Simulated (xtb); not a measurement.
The aim was a calculation of F4Te, triplet, geometry from GFN2-xTB (a higher spin typed on purpose: for a closed-shell molecule this is an excited state), atoms displaced at random by about 0.06 Å a coordinate with GFN2-xTB run with xtb.

Input for xtb:
```
$ xtb mol.xyz --gfn 2 --chrg 0 --uhf 2 --hess --json

# file mol.xyz
5

Te    -0.09503885    -0.01827724     0.03183342
F     -0.24063075     1.83439345     0.95058379
F      0.20103559    -1.39128853    -1.10956103
F     -0.45186474    -1.41993983     1.50330778
F      0.44241290     1.16511252    -1.53983304
```

Output, abridged:

```
   ID    Z sym.   atoms
    1   52 Te     1
    2    9 F      2-5

           -------------------------------------------------
          |                Calculation Setup                |
           -------------------------------------------------

           -------------------------------------------------
          |                 G F N 2 - x T B                 |
           -------------------------------------------------

          ...................................................
          :                      SETUP                      :
          :.................................................:
          :  # basis functions                  26          :
          :  # atomic orbitals                  25          :
          :  # shells                           11          :
          :  # electrons                        34          :
          :  max. iterations                   250          :
          :  Hamiltonian                  GFN2-xTB          :
          :  restarted?                      false          :
          :  GBSA solvation                  false          :
          :  PC potential                    false          :
          :  electronic temp.          300.0000000     K    :
          :  accuracy                    1.0000000          :
          :  -> integral cutoff          0.2500000E+02      :
          :  -> integral neglect         0.1000000E-07      :
          :  -> SCF convergence          0.1000000E-05 Eh   :
          :  -> wf. convergence          0.1000000E-03 e    :
          :  Broyden damping             0.4000000          :
          :  net charge                          0          :
          :  unpaired electrons                  2          :
          ...................................................

 iter      E             dE          RMSdq      gap      omega  full diag
   1    -20.0421925 -0.200422E+02  0.216E+01    5.04       0.0  T
   2    -19.3694277  0.672765E+00  0.250E+01    5.84       1.0  T
   3    -21.7985049 -0.242908E+01  0.672E+00    6.51       1.0  T
   4    -21.9882950 -0.189790E+00  0.736E+00    6.59       1.0  T
   5    -21.9688539  0.194411E-01  0.271E+00    6.61       1.0  T
   6    -21.9802941 -0.114402E-01  0.126E+00    6.62       1.0  T
   7    -21.9840699 -0.377583E-02  0.925E-01    6.63       1.0  T
   8    -21.9863473 -0.227739E-02  0.733E-01    6.63       1.0  T
   9    -21.9909235 -0.457618E-02  0.212E-01    6.63       1.0  T
[...]
         :: total energy             -21.984043107723 Eh    ::
[...]
       3    170.96    -0.72298 ( 99.27%)    -0.69220 (  0.73%)    -0.72275
   ------------------------------------------------------------------------

   temp. (K)  partition function   enthalpy   heat capacity  entropy
                                   cal/mol     cal/K/mol   cal/K/mol   J/K/mol
 298.15  VIB   16.8                 1947.289     11.093     12.049
         ROT  0.200E+06              888.752      2.981     27.239
         INT  0.336E+07             2836.041     14.074     39.288
         TR   0.281E+28             1481.254      4.968     41.818
         TOT                        4317.2948    19.0425    81.1065   339.3495

       T/K    H(0)-H(T)+PV         H(T)/Eh          T*S/Eh         G(T)/Eh
   ------------------------------------------------------------------------
    298.15    0.688005E-02    0.118868E-01    0.385363E-01   -0.266496E-01
   ------------------------------------------------------------------------

         :::::::::::::::::::::::::::::::::::::::::::::::::::::
         ::                  THERMODYNAMIC                  ::
         :::::::::::::::::::::::::::::::::::::::::::::::::::::
         :: total free energy         -22.010692659848 Eh   ::
         ::.................................................::
         :: total energy              -21.984043107772 Eh   ::
         :: zero point energy           0.005006707014 Eh   ::
         :: G(RRHO) w/o ZPVE           -0.031656259090 Eh   ::
         :: G(RRHO) contrib.           -0.026649552076 Eh   ::
         :::::::::::::::::::::::::::::::::::::::::::::::::::::
imag cut-off (cm-1) :    5.00
 found            2  significant imaginary frequencies
 writing imag mode distorted coords to xtbhess.xyz
 for further optimization.

           -------------------------------------------------
          | TOTAL ENERGY              -21.984043107772 Eh   |
          | TOTAL ENTHALPY            -21.972156353590 Eh   |
          | TOTAL FREE ENERGY         -22.010692659848 Eh   |
          | GRADIENT NORM               0.076568607341 Eh/α |
          | HOMO-LUMO GAP               6.628357046018 eV   |
           -------------------------------------------------
########################################################################
[WARNING] Runtime exception occurred
-1- hessian_numhess: Hessian on incompletely optimized geometry!
########################################################################

normal termination of xtb
```

Diagnose this run.

--hess was run on a geometry that wasn't optimised. The run ends without an error, but with the wrong result: -21.98404 Eh against -21.99418 Eh for the correct input (6.36 kcal/mol). Signs: gap 6.63 eV in place of 5.96 eV; gradient norm 0.077 Eh/bohr in place of 0.000 Eh/bohr. Mend: use --ohess.
```diff
-$ xtb mol.xyz --gfn 2 --chrg 0 --uhf 2 --hess --json
+$ xtb mol.xyz --gfn 2 --chrg 0 --uhf 2 --ohess --json
```
